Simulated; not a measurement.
Species: Fl-. Configuration: [Rn] 5f14 6d10 7s2 7p3.

Method: scalar-relativistic Kohn-Sham, r2SCAN, spin-polarised, spherical densities, finite nucleus; open shells are filled with parallel spins first (spin-orbit coupling, left out, can overturn this in heavy ions); meta-GGA in the generalised Kohn-Sham scheme; Fermi nuclear charge, rms radius 6.1 fm (estimated from 0.836 A^(1/3) + 0.57 fm); hard spherical wall at 3 bohr; computed with a radial shooting solver on a logarithmic mesh with Libxc functionals.

Energy parts (hartree):
part                        energy
total                  -49232.6836
kinetic                 66264.4313
electron-nucleus      -132341.8836
Hartree                 17552.5159
exchange-correlation     -707.7472

Orbitals (lengths in bohr, moments of r in powers of bohr; r(90%) holds 90 % of the orbital's charge):
\begin{tabular}{lrrrrrr}
orbital & occ. & eigenvalue (hartree) & <r^2> & <r> & <1/r> & r(90%) \\ \hline
1s up & 1 & -7422.952 & 0.0001318 & 0.009467 & 196.4 & 0.0181 \\
1s down & 1 & -7422.946 & 0.0001318 & 0.009467 & 196.4 & 0.0181 \\
2s up & 1 & -1525.596 & 0.001910 & 0.03978 & 46.36 & 0.0631 \\
2s down & 1 & -1525.595 & 0.001910 & 0.03978 & 46.36 & 0.0631 \\
2p up & 3 & -1130.233 & 0.002035 & 0.04059 & 32.17 & 0.0669 \\
2p down & 3 & -1130.230 & 0.002035 & 0.04059 & 32.17 & 0.0669 \\
3s up & 1 & -410.5510 & 0.01248 & 0.1041 & 16.42 & 0.154 \\
3s down & 1 & -410.5486 & 0.01248 & 0.1041 & 16.42 & 0.154 \\
3p up & 3 & -305.1632 & 0.01526 & 0.1145 & 12.61 & 0.172 \\
3p down & 3 & -305.1609 & 0.01526 & 0.1145 & 12.61 & 0.172 \\
3d up & 5 & -243.4491 & 0.01311 & 0.1060 & 11.29 & 0.164 \\
3d down & 5 & -243.4467 & 0.01311 & 0.1060 & 11.29 & 0.164 \\
4s up & 1 & -117.8165 & 0.05572 & 0.2221 & 7.153 & 0.317 \\
4s down & 1 & -117.8121 & 0.05572 & 0.2221 & 7.153 & 0.317 \\
4p up & 3 & -83.70104 & 0.07143 & 0.2508 & 5.751 & 0.361 \\
4p down & 3 & -83.69711 & 0.07142 & 0.2508 & 5.751 & 0.361 \\
4d up & 5 & -60.14702 & 0.07726 & 0.2593 & 5.127 & 0.381 \\
4d down & 5 & -60.14261 & 0.07725 & 0.2593 & 5.127 & 0.381 \\
4f up & 7 & -38.64372 & 0.06961 & 0.2459 & 4.754 & 0.373 \\
4f down & 7 & -38.63934 & 0.06960 & 0.2459 & 4.754 & 0.373 \\
5s up & 1 & -30.24195 & 0.2150 & 0.4385 & 3.376 & 0.616 \\
5s down & 1 & -30.23013 & 0.2150 & 0.4386 & 3.375 & 0.616 \\
5p up & 3 & -18.92789 & 0.2906 & 0.5091 & 2.741 & 0.719 \\
5p down & 3 & -18.91895 & 0.2905 & 0.5090 & 2.741 & 0.719 \\
5d up & 5 & -10.27986 & 0.3713 & 0.5728 & 2.347 & 0.824 \\
5d down & 5 & -10.26983 & 0.3709 & 0.5725 & 2.347 & 0.823 \\
6s up & 1 & -4.80621 & 0.8828 & 0.8899 & 1.550 & 1.25 \\
6s down & 1 & -4.78084 & 0.8860 & 0.8913 & 1.548 & 1.26 \\
5f up & 7 & -2.38967 & 0.5310 & 0.6763 & 1.917 & 1.02 \\
5f down & 7 & -2.37552 & 0.5304 & 0.6759 & 1.918 & 1.01 \\
6p up & 3 & -1.72107 & 1.418 & 1.125 & 1.173 & 1.61 \\
6p down & 3 & -1.70815 & 1.415 & 1.125 & 1.171 & 1.61 \\
6d up & 5 & 0.47253 & 2.448 & 1.487 & 0.8462 & 2.13 \\
6d down & 5 & 0.50592 & 2.373 & 1.464 & 0.8601 & 2.10 \\
7s up & 1 & 0.57940 & 3.500 & 1.802 & 0.7024 & 2.39 \\
7s down & 1 & 0.67216 & 3.411 & 1.775 & 0.7212 & 2.37 \\
7p up & 3 & 1.54219 & 3.947 & 1.902 & 0.6886 & 2.50 \\
7p down & 0 & 1.68240 & 3.904 & 1.891 & 0.6961 & 2.50 \\
6f up & 0 & 2.10699 & 3.679 & 1.854 & 0.6433 & 2.44 \\
6f down & 0 & 2.20466 & 3.588 & 1.827 & 0.6580 & 2.42 \\
7d up & 0 & 2.90163 & 3.799 & 1.824 & 0.7748 & 2.56 \\
7d down & 0 & 3.02991 & 3.853 & 1.842 & 0.7622 & 2.57 \\
\end{tabular}

The highest occupied level is 7p up at 41.965 eV. Spin moment in Bohr magnetons: 3. The electron density at the nucleus is 4.886e+07 e/bohr^3 (large components only). Summed over all electrons, <r^2> = 68.99 bohr^2, which gives a Langevin (diamagnetic) susceptibility term of -54.6 x 10^-6 cm^3/mol.

Time and hardware: the calculation behind this took 0.39 s of wall time on one thread (processor not recorded).
